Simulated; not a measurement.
An input meant for (AgH)4 ring (Ag4H4) (charge 0, singlet; atoms displaced at random, 0.03 Å in each coordinate).

```yaml
crystal:
  periodic: [false, false, false]
  atoms:
    - {symbol: Ag, position_ang: [-0.256889, 1.132500, -0.558752]}
    - {symbol: H, position_ang: [0.454764, 1.716710, 0.221450]}
    - {symbol: Ag, position_ang: [0.740371, 0.685359, 0.776646]}
    - {symbol: H, position_ang: [0.825428, -0.349015, 1.379989]}
    - {symbol: Ag, position_ang: [0.276396, -1.151330, 0.568760]}
    - {symbol: H, position_ang: [-0.344808, -1.720747, -0.155082]}
    - {symbol: Ag, position_ang: [-0.759244, -0.709796, -0.860938]}
    - {symbol: H, position_ang: [-0.887804, 0.371299, -1.413710]}
basis:
  gaussian: {orbitals: STO-3G}
hamiltonian: {xc: {name: r2SCAN0}, dispersion: d3bjatm}
accuracy: high
output: {forces: true}
```

```sh
$ dft run in.yaml --threads 4 --pin off --events-out ev --progress --plain --max-ram 3916MiB
```

Shortened log:

```
Functional definition: r2SCAN0
2536 factors; integrals over basis functions are off by at most 1.8e-8 eV
mean field evaluation 1: about -560442.2801 eV, gradient 4.3e1 eV
mean field evaluation 2: about -560441.7760 eV, gradient 4.8e1 eV
mean field evaluation 4: about -560451.0339 eV, gradient 7.6e0 eV
mean field evaluation 8: about -560451.5803 eV, gradient 2.6e-1 eV
mean field evaluation 16: about -560451.5828 eV, gradient 1.2e-2 eV
mean field evaluation 32: about -560451.5828 eV, gradient 1.9e-7 eV
mean field -560451.58279836 eV, -20596.2157801128 hartree, gradient 7.5e-8 eV, S^2 0.000000; 2 other end points of the search recorded, 0 dependent functions left out
reference -560451.58279879 eV, -20596.2157801284 hartree; 96, 96 occupied and 16, 16 virtual orbitals, 2536 factors
Total energy: -560451.71427080 eV, -20596.2206116359 hartree
Atom 0 at    -0.256889     1.132500    -0.558752 Å, force   -30.426768    33.381568   -42.302460 eV/Å
Atom 1 at     0.454764     1.716710     0.221450 Å, force     5.319763    22.288120     2.613944 eV/Å
Atom 2 at     0.740371     0.685359     0.776646 Å, force    40.543020     9.017613    44.046955 eV/Å
Atom 3 at     0.825428    -0.349015     1.379989 Å, force     6.461462    -5.561090    16.816858 eV/Å
Atom 4 at     0.276396    -1.151330     0.568760 Å, force    23.725411   -28.841730    34.067325 eV/Å
Atom 5 at    -0.344808    -1.720747    -0.155082 Å, force   -10.388317   -21.067034   -10.043810 eV/Å
Atom 6 at    -0.759244    -0.709796    -0.860938 Å, force   -29.076356   -15.596011   -32.105829 eV/Å
Atom 7 at    -0.887804     0.371299    -1.413710 Å, force    -6.158216     6.378565   -13.092983 eV/Å
Dipole moment:    -0.054773    -0.100705    -0.051094 e Å
```

In this input the geometry is squeezed to about two thirds of its size. The calculation finished and met its thresholds. The result belongs to that input, not to the species as meant.

Time and hardware: the run behind this (8 atoms in its input) took 28 s on 4 threads of Intel Xeon Platinum 8375C. The host was shared, so the time is rough. The program was a development build.
